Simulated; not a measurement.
# Errors in the atomisation enthalpy at 298 K

10 molecules holding an element past argon; the atomisation enthalpy at 298 K in kJ/mol, computed less measured. Shapes, held fixed at every level: PBE0-D4/def2-TZVP. Thermal terms are harmonic and unscaled (PBE0-D4/def2-TZVP); the spin-orbit lowering of the free atoms is taken from their spectra. Programs: an electronic-structure code. Measured values: Active Thermochemical Tables, CRC Handbook of Chemistry and Physics, NIST-JANAF tables.

Levels: A = r2SCAN0-D4/def2-TZVPP; B = MP2/def2-SVP; C = MP2/def2-TZVPP.

```
                            molecule  from tabulated heats    A     B     C
         BBr2F (dibromofluoroborane)                  1388  -14    +8   +44
               BI3 (boron triiodide)                   819  +36   +23  +100
         CBr3F (SMILES FC(Br)(Br)Br)                  1264  -50   -62   +37
CBrCl2F (bromodichlorofluoromethane)                  1391  -47   -64   +30
      CBrCl3 (bromotrichloromethane)                  1236  -38   -76   +31
        CBrClF2 (SMILES FC(F)(Cl)Br)                  1551  -52   -41   +38
                      GeH4 (germane)                  1153  +13   -76   -25
                 C2H3I (SMILES C=CI)                  2064  -38   -94   -18
                C2H5Br (bromoethane)                  2699  -21  -117   -36
             C3H7Br (2-bromopropane)                  3888  -32  -153   -51
```

(1) Sum up the errors.

## Answers

(1) 
```tsv
level	kind	mean error	mean absolute error	worst case
r2SCAN0-D4/def2-TZVPP	global hybrid	-24.3	34.1	CBrClF2
MP2/def2-SVP	perturbation theory	-65.2	71.4	C3H7Br
MP2/def2-TZVPP	perturbation theory	+15.0	41.0	BI3
```

On this set r2SCAN0-D4/def2-TZVPP has the smallest mean absolute error and MP2/def2-SVP the largest. r2SCAN0-D4/def2-TZVPP is too low in 8 of 10; MP2/def2-SVP is too low in 8 of 10. The heats of C3H7Br come from older tables and can be uncertain by 10 kJ/mol or more. The molecules' own spin-orbit binding is left out, so errors for heavy halides read too negative. The tabulated values of BBr2F, BI3 are in doubt (older tables, estimates, or at odds with other calculations) and kept here. Over the 8 molecules whose values aren't doubted the mean absolute errors are A 36.4; B 85.4; C 33.2. Correlated wave functions converge slowly with the basis. For atoms past krypton def2 sets carry core potentials with scalar relativity. Relativity is left out for Br, Ge. Outer-core shells of Br, Ge, I are correlated in most correlated rows, in sets that cover them unevenly. The set is small.

Run times: 40 timed runs behind this (inputs of 4 to 11 atoms) took 0.55 s to 3.2 min of wall time each (median 7 s), on 2 to 4 threads of various Arm Neoverse and Intel Xeon processors (where recorded). For example: r2SCAN0-D4/def2-TZVPP single point (10 runs), 1.4 to 6.5 s each; PBE0-D4/def2-TZVP vibrational analysis (10 runs), 14 s to 2.5 min each. Launch command of the longest: `dft run in.yaml --threads 4 --pin off --events-out ev --progress --plain --max-ram 10444MiB`. Each time covers all that its run computed. Some hosts were shared, so the times are rough. The program was a development build.
